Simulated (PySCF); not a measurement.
# Nuclear quadrupole coupling in [RuCp(CO)2(N2)]+

Species: [RuCp(CO)2(N2)]+, C₇H₅N₂O₂Ru (charge +1 and singlet state).
Geometry (PBE0-D3(BJ)/def2-SVP, Å), atoms numbered from 1 in this order:
```
atom  x, y, z in Å
Ru1   -0.021    0.040   -0.609
C2     0.749   -1.078    1.158
C3    -0.680   -1.080    1.226
C4    -1.141    0.257    1.312
C5     0.017    1.115    1.300
C6     1.173    0.287    1.227
H7     1.395   -1.955    1.126
H8    -1.316   -1.966    1.190
H9    -2.179    0.576    1.401
H10    0.014    2.201    1.389
H11    2.205    0.638    1.225
C12    1.540    0.255   -1.686
O13    2.500    0.404   -2.268
C14   -0.908    1.458   -1.535
O15   -1.432    2.335   -2.025
N16   -0.765   -1.353   -1.857
N17   -1.179   -2.136   -2.513
```

Field gradients from the PBE0/pcSseg-1 (def2-TZVP on Ru) density (PySCF, non-relativistic but for the core potentials past Kr), principal values in atomic units, ordered |Vxx| ≤ |Vyy| ≤ |Vzz|:

```csv
atom,Vxx,Vyy,Vzz
O13,0.1087,0.2299,-0.3386
O15,0.1066,0.2402,-0.3468
N16,0.3491,0.3504,-0.6995
N17,0.4827,0.5679,-1.0506
```

**Question.** Find the asymmetry η = (Vxx − Vyy)/Vzz and the couplings χ = eQV/h (234.96 MHz × Q in barn × V in au), with Q(17O) = −0.0256 b, Q(14N) = 0.02044 b.

**Answer.** 
```
atom                  environment  nucleus     η  χzz (MHz)  χxx (MHz)  χyy (MHz)
 O13           oxygen bonded to C      17O  0.36      2.037     -0.654     -1.383
 O15           oxygen bonded to C      17O  0.39      2.086     -0.641     -1.445
 N16  nitrogen bonded to N and Ru      14N  0.00     -3.359      1.677      1.683
 N17         nitrogen bonded to N      14N  0.08      -5.05       2.32       2.73
```

The gradient is axial or nearly so (η below 0.05) at N16. 

**Question.** What is Vzz at O15 in SI units (1 au = 9.71736 × 10²¹ V/m²)?

**Answer.** -0.3468 au = -3.370 × 10²¹ V/m².

**Question.** What couplings would deuterons (Q(2H) = 0.00286 b) have in place of the hydrogens, at this geometry?

**Answer.** 
| atom | bonded to | bond length (Å) | Vzz (au) | η | χzz (kHz) |
| --- | --- | --- | --- | --- | --- |
| H7 | C2 | 1.089 | 0.3025 | 0.06 | 203 |
| H8 | C3 | 1.091 | 0.2972 | 0.02 | 200 |
| H9 | C4 | 1.090 | 0.3010 | 0.05 | 202 |
| H10 | C5 | 1.090 | 0.2996 | 0.04 | 201 |
| H11 | C6 | 1.091 | 0.2975 | 0.02 | 200 |

Geometry: PBE0-D3(BJ)/def2-SVP; no solvent, vibrations or thermal averaging. Atoms past krypton carry effective core potentials; spin–orbit coupling is left out. With a basis this small, the couplings can be 20 % off.

Cost: the PBE0/pcSseg-1 Ru:def2-TZVP NMR shielding run behind this (17 atoms in its input) took 3.1 min on one thread of AMD EPYC, with a peak memory of 1.4 GiB. The host was shared with other jobs.
